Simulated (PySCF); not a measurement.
Ranking problems on computed properties.

Species are written as SMILES; each is one conformer at its optimised geometry, gas phase, non-relativistic unless stated; the electronic structure was computed with PySCF and density fitting.

The conformers computed, where there is a choice (atom-mapped SMILES and torsion angles):
- `[CH:1]#[C:2][C@H:3]([CH3:4])[CH2:5][SiH2:6][CH3:7]`: C2–C3–C5–Si6 -65°, C3–C5–Si6–C7 -179°
- `[CH3:1][CH2:2][P@+:3]1([CH3:4])[CH:5]=[CH:6][C:7]([O:8][CH3:9])=[CH:10]1`: C1–C2–P3–C4 -64°, C6–C7–O8–C9 180°
- `[CH3:1][C:2]#[C:3][C@@H:4]([CH2:5][Cl:6])[C:7]([F:8])([F:9])[F:10]`: C3–C4–C5–Cl6 -65°, C3–C4–C7–F8 -63°
- `[CH:1]#[C:2][C:3]([CH3:4])([CH3:5])[SiH2:6][CH3:7]`: C2–C3–Si6–C7 59°
- `[CH:1]#[C:2]/[CH:3]=[N:4]\[CH:5]1[CH2:6][CH2:7]1`: C3–N4–C5–C6 -147°
- `[CH:1]#[C:2][CH2:3][CH2:4][CH2:5][C:6]#[N:7]`: C2–C3–C4–C5 65°, C3–C4–C5–C6 66°
- `[CH2:1]=[C:2]=[C:3]([CH3:4])[CH2:5][C:6]#[N:7]`: C2–C3–C5–C6 -108°

(1) Rank by smallest rotational constant, highest first (GFN2-xTB).
A. `[SiH2](C)C(C)(C)C#C`
B. `C#C[C@H](C)C[SiH2]C`
C. `CC#C[C@@H](CCl)C(F)(F)F`
D. `C1(C=C[P@+](C=1)(CC)C)OC`

(2) Rank by lowest triplet excitation (Tamm–Dancoff), highest first (TDA B3LYP/def2-SVPD at GFN2-xTB geometries).
A. `C(/C=N\C1CC1)#C`
B. `C#CC(C)(C)[SiH2]C`
C. `C(CCCC#C)#N`
D. `C=C=C(C)CC#N`

(3) By how much do the two ends of that ranking differ?

(4) Rank by electronic spatial extent ⟨r²⟩ about the centre of nuclear charge, lowest first (B3LYP/def2-SVPD at GFN2-xTB geometries).
A. `C#CC(C)(C)[SiH2]C`
B. `C#CCCCC#N`
C. `C#C[C@H](C)C[SiH2]C`
D. `C#C/C=N\C1CC1`

(5) Rank by lowest singlet excitation, lowest first (TDDFT B3LYP/def2-SVPD at GFN2-xTB geometries).
A. `C#CCCCC#N`
B. `C=C=C(C)CC#N`
C. `C#CC(C)(C)[SiH2]C`
D. `C#C/C=N\C1CC1`

(6) By how much do the two ends of that ranking differ?

(7) Rank by static isotropic polarisability, highest first (B3LYP/def2-SVPD at GFN2-xTB geometries).
A. `C(CCCC#C)#N`
B. `C=C=C(C)CC#N`
C. `C#C/C=N\C1CC1`
D. `C#CC(C)(C)[SiH2]C`

(8) Rank by HOMO–LUMO gap, lowest first (B3LYP/def2-SVPD at GFN2-xTB geometries).
A. `C#C[C@H](C)C[SiH2]C`
B. `C=C=C(C)CC#N`
C. `C#CCCCC#N`
D. `C#C/C=N\C1CC1`

Results:

(1) A (1.413 GHz), B (0.932 GHz), D (0.639 GHz), C (0.546 GHz).

(2) C (5.55 eV), B (5.43 eV), D (4.62 eV), A (3.50 eV).

(3) By 2.05 eV, between `C#CCCCC#N` and `C#C/C=N\C1CC1`.

(4) B (871 bohr²), D (884 bohr²), A (1042 bohr²), C (1317 bohr²).

(5) D (4.43 eV), B (5.62 eV), C (6.50 eV), A (6.64 eV).

(6) By 2.21 eV, between `C#CCCCC#N` and `C#C/C=N\C1CC1`.

(7) D (98.0 au), C (81.2 au), B (78.4 au), A (71.5 au).

(8) D (5.56 eV), B (7.01 eV), A (7.70 eV), C (7.85 eV).

Run times: 7 timed runs behind this (inputs of 14 to 24 atoms) needed 22 s to 1.7 min of wall time each (median 47 s), on one thread of various Arm Neoverse and Intel Xeon processors (where recorded). Some hosts were shared with other jobs, which can slow a run.
